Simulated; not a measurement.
Results of a calculation; reference values are marked as such.
Removal energies from the astatine ion At12+, [Xe] 4f14 5d5, by Delta-SCF beside the eigenvalue of the level emptied. Level of theory: scalar-relativistic Kohn-Sham, PBEsol, spin-polarised, spherical densities, finite nucleus; Fermi nuclear charge, rms radius of each element as measured or else 0.836 A^(1/3) + 0.57 fm (a radial shooting solver on a logarithmic mesh with Libxc functionals). Open shells are filled with parallel spins first.

removed from         final configuration  Delta-SCF (eV)  -eigenvalue (eV)
5d                         [Xe] 4f14 5d4          241.21            230.26
5p            [Kr] 4d10 4f14 5s2 5p5 5d5          321.45            309.59
5s            [Kr] 4d10 4f14 5s1 5p6 5d5          396.25            383.30
4f                         [Xe] 4f13 5d5          422.57            401.55

Cost: 5 timed runs behind this took 0.33 s of wall time each, on one thread (processor not recorded).
